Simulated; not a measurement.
Results of a calculation; reference values are marked as such.
Task: Orbital eigenvalues (eV) of the curium ion Cm35+, [Kr] 4d10 4f14 5s1, of relativity; Dirac values are averaged over j with weights 2j + 1. Spin-unpolarised spherical Kohn-Sham, PBEsol, point nucleus unless stated (finite: rms radius 5.8153 fm), a radial shooting solver on a logarithmic mesh with Libxc functionals. A level marked "c x" has the speed of light scaled by that factor.

| shell | non-rel. |
|---|---|
| 2s | -20290 |
| 2p | -19698 |
| 3s | -5969.3 |
| 3p | -5677.5 |
| 3d | -5133.1 |
| 4s | -2285.2 |
| 4p | -2147.7 |
| 4d | -1891.4 |
| 4f | -1536.2 |
| 5s | -1181.1 |
| 5p (empty) | -1119.1 |
| 6s (empty) | -730.58 |

Give the values at the level "Dirac, finite nucleus".

Result: 
shell       Dirac, finite nucleus  change of magnitude (%)
2s                         -25487                   +25.62
2p                         -21528                    +9.29
3s                        -7326.8                   +22.74
3p                        -6216.8                    +9.50
3d                        -5126.0                    -0.14
4s                        -2679.8                   +17.27
4p                        -2306.3                    +7.39
4d                        -1898.4                    +0.37
4f                        -1509.0                    -1.77
5s                        -1319.6                   +11.73
5p (empty)                -1176.4                    +5.12
6s (empty)                -796.15                    +8.97

Cost: of two timed runs behind this, the shorter took 0.14 s of wall time and the longer 0.17 s, on one thread (processor not recorded).
